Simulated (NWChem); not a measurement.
|  | SMILES | formula | geometry optimised at |
|---|---|---|---|
| A | [SiH2]([SiH2]N)O | Si2NH7O | B3LYP/6-31G* (spherical d) |
| B | C=C=CC=C | C5H6 | B3LYP/6-31G* (spherical d) |
| C | C=CC#CC | C5H6 | B3LYP/6-31G* (spherical d) |
| D | [Si@H](O)(N)[SiH3] | Si2NH7O | B3LYP/6-31G* (spherical d) |

Task: Rank by solvation free energy in water, lowest first, as NWChem gives it at B3LYP/6-31G* with SMD on gas-phase geometries. Flexible species stand in one conformer each, which need not be the lowest.

Result: A (-5.9 kcal/mol), D (-5.2 kcal/mol), C (0.0 kcal/mol), B (1.0 kcal/mol)
